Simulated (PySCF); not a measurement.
## Quadrupole couplings in SMILES CC[O][AlH][I], C₂H₆AlIO

Mapped SMILES: `[CH3:1][CH2:2][O:3][AlH:4][I:5]` (H(Xn): hydrogen on atom n).

Method: field gradients with picture change at PBE0/pcJ-1 (dyall-v2z on I, pcJ-1 with s functions decontracted on Al), two-component X2C with spin–orbit coupling (screened-nuclear two-electron part), isolated molecule, finite nuclei, structure from PBE0-D3(BJ)/def2-SVP; PySCF 2.14 with density-fitted X2C routines.

Quadrupole moments (barn): 127I -0.696, 27Al 0.1466, 17O -0.02558.

**Question.** Give Vzz, the asymmetry η and eQq/h.

**Answer.** 
```csv
nucleus,atoms,Vzz (au),η,eQq/h (MHz)
127I,I5,5.095,0.26,-833.1
27Al,Al4,0.964,0.75,33.2
17O,O3,1.554,0.06,-9.34
```

**Question.** What do the heavy atoms' gradients become without picture change, and without relativity?

**Answer.** 
```json
{"atoms": "I5", "with picture change": "5.095", "without": "5.514", "non-relativistic": "4.207"}
```

Vzz in au. Without picture change the untransformed operator acts on decoupled orbitals, whose amplitude near the nucleus is too large.

Cost: of two timed runs behind this (inputs of 11 atoms), the shorter took 80 s of wall time and the longer 4.6 min, on one thread of Arm Neoverse V1. The hosts were shared with other jobs.
